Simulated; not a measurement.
Geometry (Å), basis def2-QZVPPD:
```xyz
4

Re    -0.03977    -0.06844     0.00095
F      1.76554     0.49430    -0.00707
F     -0.44488     1.77848    -0.02438
F     -0.98926    -1.70246     0.02356
```

Output of a run of the program:

```
Functional definition: HF
integrals: 0.38 GiB planned
458 factors; integrals over basis functions are off by at most 1.4e0 eV
mean field: 0.87 GiB planned
mean field evaluation 1: about -10211.1138 eV, gradient 6.1e1 eV
mean field evaluation 2: about -10204.8194 eV, gradient 7.9e1 eV
mean field evaluation 4: about -10223.7088 eV, gradient 3.6e0 eV
mean field evaluation 8: about -10223.9779 eV, gradient 4.2e-1 eV
mean field evaluation 16: about -10219.4543 eV, gradient 2.1e-2 eV
mean field evaluation 32: about -10223.1776 eV, gradient 3.5e-2 eV
mean field evaluation 64: about -10220.8571 eV, gradient 1.1e1 eV
mean field evaluation 96: about -10223.8105 eV, gradient 2.6e0 eV
mean field evaluation 128: about -10217.8617 eV, gradient 4.1e0 eV
mean field -10223.99180753 eV, -375.7247688561 hartree, gradient 2.3e-6 eV, S^2 3.780392; 13 other end points of the search recorded, 0 dependent functions left out
7 core orbitals not correlated
732 factors; their error is unknown
reference -10223.99180753 eV, -375.7247688561 hartree; 15, 12 occupied and 267, 270 virtual orbitals, 732 factors
second order -28.06354552 eV of doubles, -0.00000000 eV of singles
Total energy: -10252.05535305 eV, -376.7560851317 hartree
```

**Question.** Write an input that produces this run.

**Answer.** This is not unique; one that fits is 
Input:
```yaml
crystal:
  periodic: [false, false, false]
  atoms:
    - {symbol: Re, position_ang: [-0.03976755, -0.06843767, 0.00094718]}
    - {symbol: F, position_ang: [1.76553616, 0.49429607, -0.00707260]}
    - {symbol: F, position_ang: [-0.44487969, 1.77847803, -0.02438282]}
    - {symbol: F, position_ang: [-0.98926026, -1.70246021, 0.02356222]}
basis:
  gaussian:
    orbitals: def2-QZVPPD.json
    fitting: {mean_field: def2-universal-jkfit, correlation: def2-QZVPPD-RIFIT.json}
total_charge: 1
magnetization: {spin_polarized: true, initial_magnetization: 3}
correlation: {method: mp2, electrons: outside_noble_gas}
```
A basis named .json is the Basis Set Exchange file of that set.

This state (charge 1, quartet) is run at the relaxed geometry of the species with charge 0 and multiplicity 5.
